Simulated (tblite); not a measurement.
Species: 1,2-benzisothiazole, C₇H₅NS.
Bonds: C1–C2 (aromatic), C2–C3 (aromatic), C3–C4 (aromatic), C4–S5 (aromatic), S5–N6 (aromatic), N6–C7 (aromatic), C7–C8 (aromatic), C8–C9 (aromatic), C1–C9 (aromatic), C4–C8 (aromatic). Hydrogens: H10 on C1; H11 on C2; H12 on C3; H13 on C7; H14 on C9.

Computed with GFN2-xTB (tblite), gas phase: Langevin dynamics at 400 K from the optimised GFN2-xTB geometry, time step 0.5 fs, friction 0.01 fs⁻¹, 2000 steps. The instantaneous temperature is 2·E(kin)/(3Nk) with all 3N coordinates.

```csv
t (fs),T (K),E(pot) above start (eV),C1–C2 (Å),C2–C3 (Å),C3–C4 (Å),C4–S5 (Å),S5–N6 (Å),C1–H10 (Å)
0,310,0.000,1.399,1.378,1.389,1.738,1.644,1.080
25,231,0.350,1.401,1.379,1.382,1.781,1.589,1.083
50,321,0.460,1.389,1.374,1.405,1.764,1.663,1.088
75,402,0.429,1.396,1.369,1.383,1.674,1.602,1.147
100,286,0.472,1.396,1.410,1.387,1.771,1.672,1.078
125,220,0.517,1.390,1.417,1.377,1.744,1.667,1.050
150,214,0.493,1.352,1.404,1.369,1.750,1.627,1.095
175,262,0.634,1.359,1.418,1.360,1.755,1.724,1.114
200,394,0.468,1.389,1.395,1.385,1.735,1.609,1.081
225,335,0.352,1.404,1.405,1.404,1.710,1.617,1.037
250,264,0.628,1.380,1.380,1.384,1.870,1.661,1.155
275,394,0.402,1.422,1.387,1.373,1.681,1.639,1.092
300,261,0.563,1.430,1.399,1.405,1.742,1.649,1.009
325,307,0.347,1.389,1.400,1.358,1.737,1.631,1.136
350,291,0.461,1.410,1.404,1.397,1.828,1.666,1.108
375,382,0.437,1.421,1.375,1.371,1.718,1.624,1.020
400,358,0.706,1.412,1.372,1.338,1.728,1.683,1.174
425,448,0.466,1.433,1.399,1.380,1.759,1.636,1.128
450,481,0.476,1.472,1.358,1.421,1.824,1.631,1.062
475,410,0.753,1.477,1.311,1.385,1.698,1.679,1.085
500,325,0.734,1.432,1.357,1.379,1.752,1.615,1.103
525,254,0.934,1.420,1.419,1.384,1.709,1.649,1.068
550,404,0.598,1.404,1.430,1.410,1.747,1.638,1.065
575,383,0.669,1.445,1.407,1.421,1.772,1.653,1.097
600,358,0.870,1.478,1.364,1.412,1.742,1.652,1.062
625,376,0.843,1.439,1.324,1.426,1.723,1.637,1.082
650,559,0.465,1.437,1.345,1.384,1.746,1.665,1.104
675,451,0.410,1.422,1.386,1.392,1.735,1.645,1.061
700,379,0.619,1.369,1.418,1.390,1.806,1.679,1.103
725,470,0.643,1.397,1.379,1.403,1.714,1.656,1.066
750,614,0.705,1.356,1.336,1.399,1.734,1.626,1.092
775,427,0.767,1.385,1.370,1.380,1.777,1.701,1.101
800,349,0.762,1.451,1.384,1.390,1.744,1.567,1.074
825,384,0.604,1.435,1.426,1.367,1.678,1.694,1.112
850,464,0.590,1.378,1.399,1.370,1.804,1.585,1.052
875,410,0.541,1.358,1.378,1.391,1.723,1.675,1.066
900,568,0.512,1.384,1.390,1.387,1.747,1.621,1.122
925,355,0.600,1.402,1.422,1.387,1.729,1.674,1.089
950,344,0.610,1.393,1.435,1.377,1.694,1.674,1.074
975,428,0.477,1.384,1.398,1.404,1.739,1.652,1.107
1000,467,0.452,1.406,1.376,1.367,1.733,1.660,1.102
```

**Question.** From 500 fs on, how do temperature and potential energy compare with equipartition?

**Answer.** The mean temperature of these 21 frames is 418 K against the target 400 K, and the mean potential energy 0.64 eV against 36 × kT/2 = 0.62 eV for 36 classical harmonic modes. For 14 atoms in a canonical ensemble the temperature itself scatters by T·√(2/(3N)) = 87 K; here its standard deviation is 84 K. The whole run lasts only 10 friction times of 100 fs, so these averages carry a wide statistical error.

**Question.** What are the kinetic and total energies of the listed frame with the highest potential energy?

**Answer.** The one at 525 fs, 0.934 eV above the start. Its kinetic energy is 3NkT/2 = 0.459 eV at 254 K, so the sum is 1.39 eV; over the listed frames the sum runs from 0.56 to 1.82 eV, since the thermostat adds and removes energy.

**Question.** How much do the listed bonds fluctuate from 500 fs on?

**Answer.** 
```
  bond  at the start (Å)  mean (Å)  standard deviation (Å)
 C1–C2             1.399     1.408                   0.032
 C2–C3             1.378     1.388                   0.031
 C3–C4             1.389     1.392                   0.016
 C4–S5             1.738     1.740                   0.030
 S5–N6             1.644     1.648                   0.032
C1–H10             1.080     1.086                   0.020
```

The motion is classical and holds no zero-point motion.

What follows is the cost of the whole dynamics run. Hardware: one thread of an INTEL XEON PLATINUM 8581C at 2.30 GHz, shared host with 48 logical CPUs at a one-minute load of 8.5. Cost: 11 s wall, 0.18 GiB resident at most.

Hardware: one thread of Intel Xeon Platinum 8581C. The machine was shared with other jobs.
